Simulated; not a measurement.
Reaction (ligand exchange at the Si–F bond): `C[SiH](F)CS` + NH₃ → `C[SiH](N)CS` + H–F

Calculated with an electronic-structure code (gas phase, PBE0-D4/def2-TZVP geometries, no zero-point term in ΔE). CCSD(T)/CBS adds triple-zeta CCSD(T) − MP2 to the extrapolated MP2 energy (def2 sets, frozen cores). This one scheme is used for every species. DFT in def2-TZVPP. B3LYP here is the variant with VWN-RPA as its local correlation; programs differ in this. One conformer a species, not always the lowest.

| level | ΔE (kJ/mol) | difference from CCSD(T)/CBS |
| --- | --- | --- |
| PBE-D4 | 85.3 | -3.1 |
| r2SCAN-D4 | 94.4 | 6.0 |
| PBE0-D4 | 84.9 | -3.5 |
| B3LYP-D4 | 92.3 | 3.9 |
| ωB97X-V | 93.1 | 4.7 |
| ωB97M-V | 91.8 | 3.4 |
| B2PLYP | 96.5 | 8.1 |
| PBE | 90.7 | 2.3 |
| r2SCAN | 96.0 | 7.6 |
| PBE0 | 89.7 | 1.3 |
| B3LYP | 100.9 | 12.5 |
| CCSD(T)/def2-TZVPP | 89.0 | 0.6 |
| HF/def2-QZVPP | 109.5 | 21.1 |
| MP2/def2-QZVPP | 85.4 | -3.0 |
| HF/CBS(def2) | 109.7 | 21.3 |
| MP2/CBS(def2) | 84.7 | -3.7 |
| CCSD(T)/CBS | 88.4 | 0 |

Largest T1 diagnostic among the species: 0.011.

In def2-TZVPP, CCSD(T) changes the Hartree–Fock value by −19.2 kJ/mol (the triples alone add −2.7 kJ/mol) and MP2 changes it by −22.9 kJ/mol. The D4 term adds −8.6 kJ/mol with B3LYP and −4.8 kJ/mol with PBE0; it sums over pairs of atoms, weighted by their polarisabilities, and B3LYP, whose exchange is more repulsive, gets the larger term.

CCSD(T)/CBS has its own doubt, a few kJ/mol and more with outer-core shells, so smaller differences from it don't rank the levels.

Wall-clock times of runs on species here (2 to 14 atoms): B97M-V/def2-TZVPP single point (2 runs), 0.45 to 1.2 s each on 2 threads; CCSD(T)/def2-TZVPP single point (4 runs), 0.25 s to 4.2 min each on 2 to 4 threads. They ran on various AMD EPYC, Arm Neoverse and Intel Xeon processors (where recorded). Some hosts were shared, and the program was a development build.
